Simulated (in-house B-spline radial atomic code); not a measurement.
**Ionising Bh II (Bh+) with different functionals**

Computed with a B-spline radial code for spherical atoms: scalar-relativistic (spin-free X2C) Hamiltonian, Fermi nucleus of rms radius 5.97332 fm, spin-polarised at highest spin, spherical fractional occupations for the functionals, and exact exchange of hybrids averaged over the configuration. The ionisation energy is the difference of two self-consistent energies, [Rn] 5f14 6d4 7s2 → [Rn] 5f14 6d4 7s1, without Breit or QED terms; ε is the level of the shell that loses the electron (its least bound occupied spin orbital). There is no spin-orbit coupling in this Hamiltonian.

```csv
method,rung,ΔSCF (eV),-ε(7s) (eV)
PBE0,global hybrid,16.89,14.37
B3LYP,global hybrid,?,?
TPSSh,global hybrid,16.88,13.80
M06-2X,global hybrid,17.55,14.54
BHandHLYP,global hybrid,17.07,15.23
r2SCAN0,global hybrid,?,?
B97-1,global hybrid,17.73,14.43
HSE06,range-separated hybrid,16.94,14.09
wB97X,range-separated hybrid,17.87,17.08
CAM-B3LYP,range-separated hybrid,17.43,15.89
LC-wPBE,range-separated hybrid,16.70,16.69
```

(1) What does r2SCAN0 give?

(2) What does B3LYP give?

(3) Among the functionals, which spreads more, the ΔSCF values or the orbital energies?

(4) How do they compare with the NIST value?

Results:

(1) ΔSCF 16.58 eV, and -ε(7s) = 14.44 eV.

(2) ΔSCF 17.48 eV, and -ε(7s) = 14.56 eV.

(3) The orbital energies: ΔSCF values span about 1.29 eV and the orbital energies 3.28 eV.

(4) NIST lists 17.5 eV ± 0.5 (semi-empirical, ground level to ground level). Errors run from -0.92 to +0.37 eV; all lie within about twice that uncertainty, so the table can't rank the methods.

Cost: 11 timed runs behind this took 1.5 to 13 s of wall time each (median 2.1 s), on one thread (processor not recorded).
